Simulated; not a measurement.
Two structures of C2H8OSi, singlet, reached by relaxing down either side of one saddle point (PBE0-D4/def2-TZVP). Energies are electronic, without zero-point energy. Basis: def2-TZVPP and def2-QZVPP; cores frozen in the correlated methods. Extrapolation: Hartree–Fock as exp(−7.88 √X), correlation as X^−2.97. First:

```csv
atom,x (Å),y (Å),z (Å)
Si1,-0.4832,-0.2194,0.0996
O2,-0.5137,-1.7956,-0.4060
H3,-1.7720,0.1136,0.7801
C4,0.9057,0.0815,1.3096
C5,-0.2880,0.8011,-1.4405
H6,-0.6982,-2.4681,0.2498
H7,0.9160,1.1270,1.6310
H8,1.8751,-0.1446,0.8579
H9,0.7972,-0.5366,2.2049
H10,-0.2735,1.8676,-1.2012
H11,0.6463,0.5542,-1.9512
H12,-1.1118,0.6192,-2.1340
```

Second:

Si1  (-0.846, 0.568, 0.398)
O2  (-1.112, -1.459, -0.054)
H3  (-1.779, -1.793, 0.555)
C4  (0.833, 0.178, 1.241)
C5  (-0.197, 0.932, -1.359)
H6  (-0.301, -1.965, 0.092)
H7  (1.349, 1.131, 1.409)
H8  (1.513, -0.437, 0.635)
H9  (0.716, -0.285, 2.226)
H10  (0.246, 1.936, -1.344)
H11  (0.581, 0.241, -1.703)
H12  (-1.002, 0.953, -2.097)
(Å)

Q: Which bonds change from the first to the second?

A: C₂H₈OSi (C[SiH](C)O) → C₂H₆Si (C[Si]C) + H₂O (still joined by a long Si–O bond); bonds formed: O2–H3; bonds broken: Si1–H3; bonds weakened to dative contacts: Si1–O2.

Q: Give the saddle point's structure and its height above each. (To be estimated.)

A: Computed: 84.63 kcal/mol above the first and 17.70 kcal/mol above the second (CCSD(T) at an estimated basis limit (MP2 extrapolated from triple and quadruple zeta, plus CCSD(T) − MP2 in triple zeta)).
```tsv
atom	x (Å)	y (Å)	z (Å)
Si1	-0.7015	0.1926	0.2683
O2	-0.9428	-1.6655	-0.1872
H3	-1.8019	-1.0319	0.4324
C4	0.8971	0.1458	1.2631
C5	-0.2407	0.9229	-1.3980
H6	-0.4948	-2.2501	0.4390
H7	1.2232	1.1648	1.4941
H8	1.6961	-0.3330	0.6848
H9	0.7815	-0.3801	2.2134
H10	0.0310	1.9770	-1.2853
H11	0.6208	0.3928	-1.8176
H12	-1.0678	0.8646	-2.1070
```

T1 diagnostic: at most 0.014. The restricted Hartree–Fock reference is unstable towards an unrestricted one at one or more of these structures.

Losses and insertions of silylenes and their heavier kin drive the gas-phase chemistry of silicon and germanium vapour deposition.

For scale, one of the runs: CCSD(T)/def2-TZVPP, 247 basis functions, launched by `dft run in.yaml --threads 4 --pin off --events-out ev --progress --plain --max-ram 9574MiB`. Hardware: 4 CPU threads of an Arm Neoverse V1, shared host. Wall time 120 s; peak host memory 5.1 GiB.
